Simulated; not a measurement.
Basis sets compared for Ce(OMe)3 (C₃H₉CeO₃). The state is a doublet with charge 0. Geometry PBE-D4/def2-SVP. The program on 4 threads of Intel Xeon Platinum 8375C on a shared host; times are rough, and most runs start from earlier orbitals.

| atom | x (Å) | y (Å) | z (Å) |
| --- | --- | --- | --- |
| Ce1 | -0.6756 | 1.0784 | 0.3749 |
| O2 | -1.1618 | -0.4979 | 1.7007 |
| C3 | -1.2927 | -1.6916 | 2.4033 |
| H4 | -2.3472 | -2.0639 | 2.4065 |
| H5 | -0.9866 | -1.5847 | 3.4736 |
| H6 | -0.6648 | -2.5092 | 1.9704 |
| O7 | -1.2035 | 0.5317 | -1.5963 |
| C8 | -1.3407 | -0.0127 | -2.8687 |
| H9 | -2.0590 | 0.5714 | -3.4956 |
| H10 | -1.7220 | -1.0635 | -2.8404 |
| H11 | -0.3720 | -0.0338 | -3.4271 |
| O12 | 1.4014 | 1.4590 | 0.4414 |
| C13 | 2.7904 | 1.4540 | 0.3791 |
| H14 | 3.2579 | 1.3332 | 1.3876 |
| H15 | 3.1935 | 2.4053 | -0.0496 |
| H16 | 3.1826 | 0.6244 | -0.2598 |

In the def2 sets Ce takes a core potential; there is no spin–orbit coupling. With an open 4f shell the SCF may have ended on a state above the lowest.

```
           level  functions  energy (Eh)  HOMO (eV)  LUMO (eV)  wall time
 PBE-D4/def2-SVP        207    -819.9282      -2.17      -1.83       16 s
PBE0-D4/def2-SVP        207    -819.9268      -5.01      -1.10       28 s
```

(1) Estimate the rows for PBE-D4/def2-TZVP (with forces), PBE0-D4/def2-TZVP (with forces).

Results:

(1) 
```
                          level  functions  energy (Eh)  HOMO (eV)  LUMO (eV)  wall time
 PBE-D4/def2-TZVP (with forces)        333    -820.3320      -2.41      -1.98       43 s
PBE0-D4/def2-TZVP (with forces)        333    -820.3246      -5.25      -1.20    1.9 min
```
